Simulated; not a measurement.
All-electron atom: Ra IV in [Hg] 6p4 7d1 (not the ground configuration).

Method: Dirac Kohn-Sham, PBE, spin-unpolarised, spherical densities, finite nucleus; open shells fill j = l - 1/2 first; Fermi nuclear charge, rms radius 5.7211 fm; computed with a radial shooting solver on a logarithmic mesh with Libxc functionals.

Energy parts (eV):
total: -681261.78
kinetic: 815175.05
electron-nucleus: -1738935.27
Hartree: 254485.42
exchange-correlation: -11986.99

Orbitals (lengths in bohr, moments of r in powers of bohr; <r^-3> diverges for s and p1/2; r(90%) holds 90 % of the orbital's charge):
orbital  occ.  eigenvalue (eV)  <r^-3>      <r>      <r^2>  r(90%)
1s1/2       2        -103931.8       -  0.01457  0.0002965  0.0269
2s1/2       2        -19107.99       -  0.06046   0.004399  0.0954
2p1/2       2        -18413.17       -  0.04921   0.003056  0.0829
2p3/2       4        -15338.19   30080  0.05890   0.004227  0.0957
3s1/2       2        -4762.561       -   0.1572    0.02844   0.232
3p1/2       2        -4444.012       -   0.1480    0.02565   0.224
3p3/2       4        -3744.081    7319   0.1655    0.03185   0.248
3d3/2       4        -3226.201    1296   0.1431    0.02404   0.223
3d5/2       6        -3081.031    1022   0.1484    0.02571   0.229
4s1/2       2        -1191.741       -   0.3438     0.1335   0.493
4p1/2       2        -1049.657       -   0.3429     0.1340   0.497
4p3/2       4        -871.4692    1879   0.3785     0.1628   0.547
4d3/2       4        -641.4200   308.3   0.3778     0.1647   0.561
4d5/2       6        -608.3113   237.0   0.3888     0.1741   0.576
4f5/2       6        -307.2170   56.31   0.3849     0.1748   0.602
4f7/2       8        -298.9838   52.99   0.3906     0.1798   0.610
5s1/2       2        -272.1829       -   0.7323     0.5998    1.04
5p1/2       2        -219.2519       -   0.7677     0.6622    1.10
5p3/2       4        -180.1212   410.2   0.8485     0.8085    1.21
5d3/2       4        -102.9994   53.02   0.9751      1.082    1.43
5d5/2       6         -97.4087   40.19    1.005      1.150    1.47
6s1/2       2         -63.8464       -    1.630      2.959    2.31
6p1/2       2         -48.9928       -    1.814      3.673    2.58
6p3/2       2         -42.3682   69.15    2.006      4.488    2.85
7d3/2       1         -11.9009   1.799    5.542      34.03    7.69
7d5/2       0         -11.7069   1.436    5.618      35.01    7.80

The highest occupied level is 7d3/2 at -11.901 eV. The density falls to 0.001 e/bohr^3 at r = 3.64 bohr.

Time and hardware: the calculation behind this took 0.19 s (wall time) on one thread (processor not recorded).
